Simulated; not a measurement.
Reactions of `[NH2][AlH][SiH2][TeH]`.

Isolated molecules relaxed with PBE0-D4/def2-TZVP; ΔE leaves out vibrations. CBS: MP2 limit from def2 TZ/QZ plus the TZ coupled-cluster correction, frozen cores. This one scheme is used for every species, atoms too. Functionals use def2-TZVPP. Open shells (•) are unrestricted, without spin–orbit coupling. Spin–orbit coupling would lower the free atoms: a little for Al, Si; strongly for Te. Elements past krypton have def2 core potentials. For Sb, Te outer-core shells are correlated without core-valence functions, so the limit isn't a true one: a few kJ/mol of doubt a bond, and 10 to 20 or more in all where bonds break to atoms. One conformer a species, not always the lowest.

```
                                                                reaction  CCSD(T)/CBS(def2) (kJ/mol)
                        `[NH2][AlH][SiH2][TeH]` → `[SiH3][NH][AlH][TeH]`                         -97
          `[NH2][AlH][SiH2][TeH]` + CH₄ → `C[SiH2][TeH]` + `[NH2][AlH2]`                           ?
          `[NH2][AlH][SiH2][TeH]` + H₂O → `O[SiH2][TeH]` + `[NH2][AlH2]`                         -70
 `[NH2][AlH][SiH2][TeH]` + `[SbH3]` → `[SbH2][TeH]` + `[NH2][AlH][SiH3]`                           ?
`[NH2][AlH][SiH2][TeH]` + `[SiH3]Cl` → `[NH2][AlH][SiH2][SiH2]Cl` + H₂Te                          55
                   `[NH2][AlH][SiH2][TeH]` → Al• + 6 H• + N• + Si• + Te•                        2866
              `[NH2][AlH][SiH2][TeH]` + H₂S → `[NH2][AlH][SiH2]S` + H₂Te                           ?
           `[NH2][AlH][SiH2][TeH]` + CH₃SH → `CS[SiH2][AlH][NH2]` + H₂Te                          17
           `[NH2][AlH][SiH2][TeH]` + PH₃ → `P[TeH]` + `[NH2][AlH][SiH3]`                          38
          `[NH2][AlH][SiH2][TeH]` + H–F → `F[SiH2][TeH]` + `[NH2][AlH2]`                        -109
```

Q: Fill in the missing values. (Best estimate.)

A: the program gave: `[NH2][AlH][SiH2][TeH]` + CH₄ → `C[SiH2][TeH]` + `[NH2][AlH2]`: +20.8 kJ/mol; `[NH2][AlH][SiH2][TeH]` + `[SbH3]` → `[SbH2][TeH]` + `[NH2][AlH][SiH3]`: -12.8 kJ/mol; `[NH2][AlH][SiH2][TeH]` + H₂S → `[NH2][AlH][SiH2]S` + H₂Te: +18.2 kJ/mol.

Largest T1 diagnostic: 0.018, for Al•.

Wall-clock times of runs on species here (2 to 13 atoms): PBE0-D4/def2-TZVPP single point (21 runs), 0.15 to 6 s each; PBE0-D4/def2-TZVP relaxation (21 runs), 0.6 to 81 s each; CCSD(T)/def2-TZVPP single point (21 runs), 0.25 s to 5.1 min each; PBE0-D4/def2-TZVP vibrational analysis (18 runs), 0.8 s to 3 min each. They ran on 2 to 4 threads of various AMD EPYC, Arm Neoverse and Intel Xeon processors (where recorded). Some hosts were shared with other jobs. The program was a development build.
